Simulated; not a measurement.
Lv, 116 electrons, occupied as [Rn] 5f14 6d10 7s2 7p4 (a chosen configuration; the ground configuration is not known).

Calculated with a radial shooting solver on a logarithmic mesh with Libxc functionals: scalar-relativistic Kohn-Sham, SCAN, spin-polarised, spherical densities, finite nucleus; open shells are filled with parallel spins first (spin-orbit coupling, left out, can overturn this in heavy ions); meta-GGA in the generalised Kohn-Sham scheme; Fermi nuclear charge, rms radius 6.12 fm (estimated from 0.836 A^(1/3) + 0.57 fm).

Energy parts (Ry):
total: -103306.0500
kinetic: 141468.8961
electron-nucleus: -279530.5803
Hartree: 36218.4482
exchange-correlation: -1462.8140

Orbitals (lengths in bohr, moments of r in powers of bohr; r(max) is where P^2 peaks):
orbital  occ.  eigenvalue (Ry)    r(max)      <r^4>
1s up       1        -15596.08  0.004745  4.918e-08
1s down     1        -15596.08  0.004745  4.918e-08
2s up       1        -3238.024   0.03185  5.816e-06
2s down     1        -3238.023   0.03185  5.816e-06
2p up       3        -2364.777   0.03031  7.700e-06
2p down     3        -2364.776   0.03031  7.700e-06
3s up       1        -877.5744   0.09297  0.0002092
3s down     1        -877.5729   0.09297  0.0002092
3p up       3        -645.4359    0.1029  0.0003325
3p down     3        -645.4345    0.1029  0.0003325
3d up       5        -514.8228   0.08575  0.0002732
3d down     5        -514.8215   0.08575  0.0002732
4s up       1        -256.6170    0.2067   0.003885
4s down     1        -256.6156    0.2067   0.003885
4p up       3        -181.5920    0.2344   0.006642
4p down     3        -181.5910    0.2344   0.006642
4d up       5        -131.7809    0.2376   0.008139
4d down     5        -131.7796    0.2376   0.008139
4f up       7        -87.05235    0.1999   0.007245
4f down     7        -87.05076    0.1999   0.007245
5s down     1        -69.52044    0.4103    0.05491
5s up       1        -69.52015    0.4103    0.05489
5p down     3        -44.43573    0.4752     0.1030
5p up       3        -44.43173    0.4752     0.1030
5d down     5        -25.97621    0.5205     0.1720
5d up       5        -25.97281    0.5205     0.1719
6s down     1        -13.97489    0.8022     0.8767
6s up       1        -13.95962    0.8021     0.8705
5f up       7         -9.28825    0.5648     0.3590
5f down     7         -9.28636    0.5647     0.3597
6p down     3         -6.96689    0.9755      2.177
6p up       3         -6.93821    0.9744      2.173
6d down     5         -1.95607     1.208      7.928
6d up       5         -1.95198     1.213      8.298
7s up       1         -1.60332     1.753      30.98
7s down     1         -1.55828     1.752      28.52
7p up       3         -0.44585     2.493      164.1
7p down     1         -0.34678     2.442      182.8

The highest occupied level is 7p down at -4.718 eV. The spin density at the nucleus is -147.4 e/bohr^3 (1s -3.2, 2s 1.5, 3s 3.2, 4s 4.5, 5s 15.7, 6s 48.5, 7s -217.6). The electron density at the nucleus is 5.914e+07 e/bohr^3 (large components only). The density falls to 0.001 e/bohr^3 at r = 4.86 bohr.

The calculation behind this needed 6.1 s (wall time) on one thread (processor not recorded).
